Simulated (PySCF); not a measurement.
Cu(AsH3)Ph: computed shieldings and shifts

Cu(AsH3)Ph, C6H8AsCu, point group C1.

Bonds: Cu1-As2, Cu1-C6, C6-C7, C6-C11, C7-C8, C8-C9, C9-C10, C10-C11. As2 carries H3, H4, H5; C7 carries H12; C8 carries H13; C9 carries H14; C10 carries H15; C11 carries H16.

GIAO calculations in PySCF 2.14 on the PBE0-D3(BJ)/def2-SVP structure: isolated species, non-relativistic, equivalent atoms averaged; basis pcSseg-1 (pcSseg-2 on Cu).

(1) Give the isotropic shieldings (ppm) with B3LYP, PBE, PBE0.

(2) And the chemical shifts, against references computed in the same way?

(3) Which part of the shielding of As2 depends on the functional?

(4) What couplings does PBE/pcJ-1 (pcSseg-1 on As, pcSseg-1 on Cu) (without the spin–dipole term) give?

## Answers

(1) 
| atoms | environment | B3LYP | PBE | PBE0 |
| --- | --- | --- | --- | --- |
| As2 | arsenic bonded to Cu, 3 H | 1751 | 1754 | 1797 |
| Cu1 | Cu bonded to C, As | 1176 | 999 | 1214 |
| C6 | carbon bonded to 2 C, Cu | 13.9 | 18.9 | 21.5 |
| C7/C11 | carbon bonded to 2 C, H | 33.7 | 37.9 | 39.4 |
| C8/C10 | carbon bonded to 2 C, H | 46.8 | 50.2 | 52.5 |
| C9 | carbon bonded to 2 C, H | 47.7 | 50.8 | 53.4 |
| H12/H16 | hydrogen on a carbon bonded to 2 C | 23.93 | 23.69 | 23.67 |
| H14 | hydrogen on a carbon bonded to 2 C | 24.35 | 24.13 | 24.11 |
| H13/H15 | hydrogen on a carbon bonded to 2 C | 24.37 | 24.14 | 24.12 |
| H3/H4/H5 | hydrogen on an arsenic bonded to Cu | 27.88 | 27.51 | 27.68 |
| HOMO–LUMO gap (eV) | – | 5.07 | 3.50 | 5.42 |

(2) 
| atoms | nucleus, reference | B3LYP | PBE | PBE0 |
| --- | --- | --- | --- | --- |
| As2 | ⁷⁵As, AsH3 | 112 | 117 | 114 |
| C6 | ¹³C, TMS | 165.3 | 161.1 | 162.9 |
| C7/C11 | ¹³C, TMS | 145.6 | 142.2 | 145.0 |
| C8/C10 | ¹³C, TMS | 132.5 | 129.8 | 131.9 |
| C9 | ¹³C, TMS | 131.5 | 129.2 | 131.0 |
| H12/H16 | ¹H, TMS | 7.45 | 7.50 | 7.59 |
| H14 | ¹H, TMS | 7.03 | 7.07 | 7.16 |
| H13/H15 | ¹H, TMS | 7.01 | 7.06 | 7.15 |
| H3/H4/H5 | ¹H, TMS | 3.50 | 3.68 | 3.59 |

(3) Diamagnetic: B3LYP 2876, PBE 2876, PBE0 2876 ppm; paramagnetic: B3LYP -1124, PBE -1122, PBE0 -1079 ppm. The diamagnetic part, set mainly by inner electrons, hardly moves; the paramagnetic part goes with low-lying magnetically allowed excitations and carries the spread.

(4) ¹J(C9,H14) = 150.6, ¹J(C7,H12) = 149.7, ¹J(C8,H13) = 149.0, ¹J(C8,C9) = 54.6, ¹J(C7,C8) = 51.7, ¹J(C6,C7) = 42.7, ²J(H3,H4) = -9.0, ²J(C6,H12) = 5.9, ²J(C8,H12) = 3.1, ²J(C6,C8) = -2.7, ²J(C7,H13) = 2.1, ³J(C7,C10) = 11.4, ³J(C7,H16) = 10.5, ³J(C6,C9) = 7.6 Hz (averaged over equivalent pairs; isotopes ¹³C, ¹H).

Relativistic effects, spin–orbit coupling among them, are left out; they matter for As and for the light atoms bonded to it.

Time and hardware: 4 timed runs behind this (inputs of 16 atoms) took 68 s to 2 min of wall time each, on one thread of Arm Neoverse V1. For example: B3LYP/pcSseg-1 Cu:pcSseg-2 NMR shielding, 68 s; PBE0/pcSseg-1 Cu:pcSseg-2 NMR shielding, 91 s; PBE/pcSseg-1 Cu:pcSseg-2 NMR shielding, 1.9 min. The times give a sense of scale, and aren't a controlled comparison. The hosts were shared, so the times are rough.
